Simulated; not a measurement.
Cf4+, configuration [Xe] 4f14 5d10 5f8 6s1.5 6p6 6d0.5 (fractional occupations, a model configuration).

Method: Dirac Kohn-Sham, PBE, spin-unpolarised, spherical densities, finite nucleus; open shells fill j = l - 1/2 first; Fermi nuclear charge, rms radius 5.84 fm (estimated from 0.836 A^(1/3) + 0.57 fm); computed with a radial shooting solver on a logarithmic mesh with Libxc functionals.

Energy parts (eV):
part                       energy
total                  -899919.71
kinetic                1142261.61
electron-nucleus      -2355709.19
Hartree                 328154.28
exchange-correlation    -14626.41

Orbitals (lengths in bohr, moments of r in powers of bohr; r(max) is where P^2 peaks):
[
 {"orbital": "1s1/2", "occ.": "2", "eigenvalue (eV)": "-135155.5", "<r>": "0.01240", "r(max)": "0.007213", "<1/r>": "137.7", "small-component weight": "1.48e-01"},
 {"orbital": "2s1/2", "occ.": "2", "eigenvalue (eV)": "-25907.41", "<r>": "0.05117", "r(max)": "0.04398", "<1/r>": "35.37", "small-component weight": "3.53e-02"},
 {"orbital": "2p1/2", "occ.": "2", "eigenvalue (eV)": "-25074.14", "<r>": "0.04100", "r(max)": "0.03075", "<1/r>": "35.41", "small-component weight": "3.55e-02"},
 {"orbital": "2p3/2", "occ.": "4", "eigenvalue (eV)": "-19808.42", "<r>": "0.05209", "r(max)": "0.04050", "<1/r>": "24.53", "small-component weight": "2.92e-02"},
 {"orbital": "3s1/2", "occ.": "2", "eigenvalue (eV)": "-6705.993", "<r>": "0.1336", "r(max)": "0.1246", "<1/r>": "12.77", "small-component weight": "1.22e-02"},
 {"orbital": "3p1/2", "occ.": "2", "eigenvalue (eV)": "-6317.355", "<r>": "0.1250", "r(max)": "0.1148", "<1/r>": "12.70", "small-component weight": "1.22e-02"},
 {"orbital": "3p3/2", "occ.": "4", "eigenvalue (eV)": "-5084.100", "<r>": "0.1448", "r(max)": "0.1340", "<1/r>": "9.808", "small-component weight": "1.03e-02"},
 {"orbital": "3d3/2", "occ.": "4", "eigenvalue (eV)": "-4468.859", "<r>": "0.1244", "r(max)": "0.1025", "<1/r>": "9.713", "small-component weight": "1.02e-02"},
 {"orbital": "3d5/2", "occ.": "6", "eigenvalue (eV)": "-4228.253", "<r>": "0.1301", "r(max)": "0.1075", "<1/r>": "9.171", "small-component weight": "9.79e-03"},
 {"orbital": "4s1/2", "occ.": "2", "eigenvalue (eV)": "-1805.354", "<r>": "0.2887", "r(max)": "0.2764", "<1/r>": "5.481", "small-component weight": "4.55e-03"},
 {"orbital": "4p1/2", "occ.": "2", "eigenvalue (eV)": "-1625.100", "<r>": "0.2858", "r(max)": "0.2716", "<1/r>": "5.376", "small-component weight": "4.45e-03"},
 {"orbital": "4p3/2", "occ.": "4", "eigenvalue (eV)": "-1293.402", "<r>": "0.3239", "r(max)": "0.3081", "<1/r>": "4.387", "small-component weight": "3.73e-03"},
 {"orbital": "4d3/2", "occ.": "4", "eigenvalue (eV)": "-1007.366", "<r>": "0.3182", "r(max)": "0.2949", "<1/r>": "4.213", "small-component weight": "3.52e-03"},
 {"orbital": "4d5/2", "occ.": "6", "eigenvalue (eV)": "-947.8229", "<r>": "0.3292", "r(max)": "0.3050", "<1/r>": "4.022", "small-component weight": "3.35e-03"},
 {"orbital": "4f5/2", "occ.": "6", "eigenvalue (eV)": "-571.0533", "<r>": "0.3131", "r(max)": "0.2556", "<1/r>": "3.778", "small-component weight": "3.01e-03"},
 {"orbital": "4f7/2", "occ.": "8", "eigenvalue (eV)": "-554.7333", "<r>": "0.3184", "r(max)": "0.2600", "<1/r>": "3.707", "small-component weight": "2.94e-03"},
 {"orbital": "5s1/2", "occ.": "2", "eigenvalue (eV)": "-448.4376", "<r>": "0.5899", "r(max)": "0.5648", "<1/r>": "2.478", "small-component weight": "1.55e-03"},
 {"orbital": "5p1/2", "occ.": "2", "eigenvalue (eV)": "-374.7972", "<r>": "0.6085", "r(max)": "0.5771", "<1/r>": "2.369", "small-component weight": "1.45e-03"},
 {"orbital": "5p3/2", "occ.": "4", "eigenvalue (eV)": "-290.3559", "<r>": "0.6883", "r(max)": "0.6501", "<1/r>": "1.994", "small-component weight": "1.19e-03"},
 {"orbital": "5d3/2", "occ.": "4", "eigenvalue (eV)": "-182.0139", "<r>": "0.7545", "r(max)": "0.6906", "<1/r>": "1.778", "small-component weight": "9.81e-04"},
 {"orbital": "5d5/2", "occ.": "6", "eigenvalue (eV)": "-169.3693", "<r>": "0.7816", "r(max)": "0.7136", "<1/r>": "1.703", "small-component weight": "9.23e-04"},
 {"orbital": "6s1/2", "occ.": "1.5", "eigenvalue (eV)": "-100.8160", "<r>": "1.270", "r(max)": "1.176", "<1/r>": "1.061", "small-component weight": "4.00e-04"},
 {"orbital": "6p1/2", "occ.": "2", "eigenvalue (eV)": "-78.0062", "<r>": "1.392", "r(max)": "1.266", "<1/r>": "0.9567", "small-component weight": "3.31e-04"},
 {"orbital": "6p3/2", "occ.": "4", "eigenvalue (eV)": "-62.9736", "<r>": "1.604", "r(max)": "1.454", "<1/r>": "0.8059", "small-component weight": "2.50e-04"},
 {"orbital": "5f5/2", "occ.": "6", "eigenvalue (eV)": "-51.1737", "<r>": "1.064", "r(max)": "0.8494", "<1/r>": "1.234", "small-component weight": "5.17e-04"},
 {"orbital": "5f7/2", "occ.": "2", "eigenvalue (eV)": "-49.3069", "<r>": "1.089", "r(max)": "0.8656", "<1/r>": "1.204", "small-component weight": "4.96e-04"},
 {"orbital": "6d3/2", "occ.": "0.5", "eigenvalue (eV)": "-36.3402", "<r>": "2.090", "r(max)": "1.820", "<1/r>": "0.6065", "small-component weight": "1.44e-04"},
 {"orbital": "6d5/2", "occ.": "0", "eigenvalue (eV)": "-34.9293", "<r>": "2.167", "r(max)": "1.891", "<1/r>": "0.5825", "small-component weight": "1.34e-04"},
 {"orbital": "7s1/2", "occ.": "0", "eigenvalue (eV)": "-33.7543", "<r>": "2.781", "r(max)": "2.611", "<1/r>": "0.4619", "small-component weight": "9.39e-05"},
 {"orbital": "7p1/2", "occ.": "0", "eigenvalue (eV)": "-27.6287", "<r>": "3.125", "r(max)": "2.940", "<1/r>": "0.4098", "small-component weight": "7.65e-05"},
 {"orbital": "7p3/2", "occ.": "0", "eigenvalue (eV)": "-24.5198", "<r>": "3.470", "r(max)": "3.302", "<1/r>": "0.3670", "small-component weight": "6.52e-05"}
]

The highest occupied level is 6d3/2 at -36.340 eV. The electron density at the nucleus is 1.028e+07 e/bohr^3. The density falls to 0.001 e/bohr^3 at r = 3.35 bohr.

Timing: the run behind this took 0.2 s of wall time on one thread of Arm Neoverse V2. The host was shared with other jobs, which can slow a run.
